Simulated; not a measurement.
Reaction: H3BO3 (SMILES B(O)(O)O) → H2BO3 (SMILES [O]B(O)O, doublet) + H (doublet) (the H-O bond breaks)
Each species at its own B3LYP-D3(BJ)/def2-TZVP minimum, one conformer.

Wanted: bond dissociation energy (electronic), in kcal/mol. Radicals and triplets start from unrestricted determinants; spin-orbit coupling is neglected. CBS(X,Y): correlation extrapolated as X^-3, Hartree-Fock from the larger set. A bracket is a step between two methods taken in the basis named. Functionals run without relativity, which enters their misses. Double hybrids freeze cores in their MP2 part. '+ core + X2C': CCSD(T) terms for core correlation (cc-pwCVTZ) and scalar relativity (cc-pVTZ-DK). Where a partner has so few electrons that a lower coupled-cluster level is exact, that level stands in.

CCSD(T)/CBS(cc-pVTZ,cc-pVQZ) + [CCSDT(Q) - CCSD(T)]/cc-pVDZ + core + X2C gives 126.8 kcal/mol.

**Question.** How far off this value is PBE/def2-TZVPD, in which direction, and which of these levels come nearer: r2SCAN/def2-TZVPD, B3LYP/def2-TZVPD, PBE0/def2-TZVPD, wB97M-V/def2-TZVPD, B2PLYP/def2-TZVPD, CCSD(T)/CBS(cc-pVTZ,cc-pVQZ) + core + X2C?

**Answer.** PBE gives 122.5 kcal/mol, 4.3 kcal/mol below it. Differences of the others: r2SCAN/def2-TZVPD -6.3; B3LYP/def2-TZVPD -5.2; PBE0/def2-TZVPD -6.2; wB97M-V/def2-TZVPD -2.7; B2PLYP/def2-TZVPD -4.2; CCSD(T)/CBS(cc-pVTZ,cc-pVQZ) + core + X2C 0.0 kcal/mol. Nearer than PBE: wB97M-V/def2-TZVPD, B2PLYP/def2-TZVPD, CCSD(T)/CBS(cc-pVTZ,cc-pVQZ) + core + X2C.
